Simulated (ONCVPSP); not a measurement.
**U (Z = 92): what ONCVPSP 4.0.1 does with a changed input**

Command:

```bash
oncvpsp.x < U.dat > U.out
```

Input:

```
# ATOM AND REFERENCE CONFIGURATION
# atsym  z   nc   nv     iexc    psfile
  U 92.00   13    5        3      upf
#
#   n    l    f
    1    0    2.00
    2    0    2.00
    2    1    6.00
    3    0    2.00
    3    1    6.00
    3    2   10.00
    4    0    2.00
    4    1    6.00
    4    2   10.00
    4    3   14.00
    5    0    2.00
    5    1    6.00
    5    2   10.00
    5    3    3.00
    6    0    2.00
    6    1    6.00
    6    2    1.00
    7    0    3.50
#
# PSEUDOPOTENTIAL AND OPTIMIZATION
# lmax
    3
#
#   l,   rc,      ep,       ncon, nbas, qcut
    0    2.15    0.00    4    7    5.60
    1    2.95    0.00    4    8    4.90
    2    4.00    0.00    5    9    3.70
    3    1.95    0.00    3    8   10.00
#
# LOCAL POTENTIAL
# lloc, lpopt,  rc(5),   dvloc0
    4    1    1.95    0.00
#
# VANDERBILT-KLEINMAN-BYLANDER PROJECTORs
# l, nproj, debl
    0    2    1.30
    1    2    2.90
    2    2    2.20
    3    2    2.00
#
# MODEL CORE CHARGE
# icmod, fcfact, rcfact
    0    0.00    0.00
#
# LOG DERIVATIVE ANALYSIS
# epsh1, epsh2, depsh
   -3.00    5.00    0.02
#
# OUTPUT GRID
# rlmax, drl
    6.00    0.01
#
# TEST CONFIGURATIONS
# ncnf
    4
# nvcnf
#   n    l    f
    5
    5    3    3.00
    6    0    2.00
    6    1    6.00
    6    2    1.00
    7    0    1.00
#
    5
    5    3    3.00
    6    0    2.00
    6    1    6.00
    6    2    1.00
    7    0    0.00
#
    5
    5    3    3.00
    6    0    2.00
    6    1    6.00
    6    2    0.00
    7    0    0.00
#
    6
    5    3    3.00
    6    0    2.00
    6    1    6.00
    6    2    1.00
    7    0    1.00
    7    1    1.00
#
```

This is an input that runs to its end, with one change: occupation of the last valence shell set to 3.50. The unchanged file is no sound one. Note: no bound ghost flagged; GHOST(+) flagged for s at 63.8 eV.

Q: How does the run end?

A: The program refuses the input: "test_data: reference configuration is negative ion".

```
ONCVPSP  (Optimized Norm-Conservinng Vanderbilt PSeudopotential)
scalar-relativistic version 4.0.1

test_data: reference configuration is negative ion
ERROR: test_data found   1 ERROR; stopping
```
